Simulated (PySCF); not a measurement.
H3AlF3N (SMILES N.[F][Al]([F])[F]), singlet, at a GFN2-xTB geometry (such geometries of metal compounds can be far from the true shape), atoms displaced at random by about 0.03 Å a coordinate. Base run: PBE0/6-31G, gradient (PySCF).

Here is a job for PySCF.
```python
from pyscf import gto, scf, dft

mol = gto.Mole()
mol.atom = '''
    Al    0.00599676    0.15560798    0.24316549
    F     1.53205261    0.21651816    0.70779957
    F    -1.12282155   -0.74392594    1.08708957
    F    -0.65122487    1.48207692   -0.58920505
    N     0.10895018   -1.10589976   -1.40533233
    H    -0.70798187   -1.17873955   -1.82502268
    H     0.42931828   -2.01143629   -1.09092964
    H     0.85035098   -0.66594902   -2.05948677
'''
mol.basis = '6-31g'
mol.verbose = 3
mol.build()

mf = dft.RKS(mol)
mf.xc = 'pbe0'
mf.kernel()
g = mf.nuc_grad_method()
grad = g.kernel()
```

The coordinate followed is x of atom 2.

Each row names what was changed in the base input (with any setting that the change needs).

```
change                                                  dE/dx (Eh/bohr)  net force (Eh/bohr)
------------------------------------------------------  ---------------  -------------------
base                                                          -0.066540             0.000400
density fitting = on                                          -0.066547             0.000400
conv_tol = 1e-4                                               -0.066610             0.000400
finite difference step (bohr) = 1e-4; conv_tol = 1e-11        -0.066520                    -
grid_response = on                                            -0.066520             0.000000
conv_tol = 1e-11                                              -0.066540             0.000400
grids.level = 5; grid_response = on                           -0.066523             0.000000
grids.level = 0; grid_response = on                                   ?             0.000000
grids.level = 0; grid_response = off                          -0.066832             0.006001
finite difference step (bohr) = 0.05; conv_tol = 1e-11        -0.066936                    -
finite difference step (bohr) = 0.2; conv_tol = 1e-11                 ?                    -
finite difference step (bohr) = 0.01; conv_tol = 1e-11        -0.066536                    -
```

Task: What belongs in the gaps?

Result: 
- grids.level = 0; grid_response = on, dE/dx (Eh/bohr): -0.070548
- finite difference step (bohr) = 0.2; conv_tol = 1e-11, dE/dx (Eh/bohr): -0.073201

The net force is zero for an exact gradient.
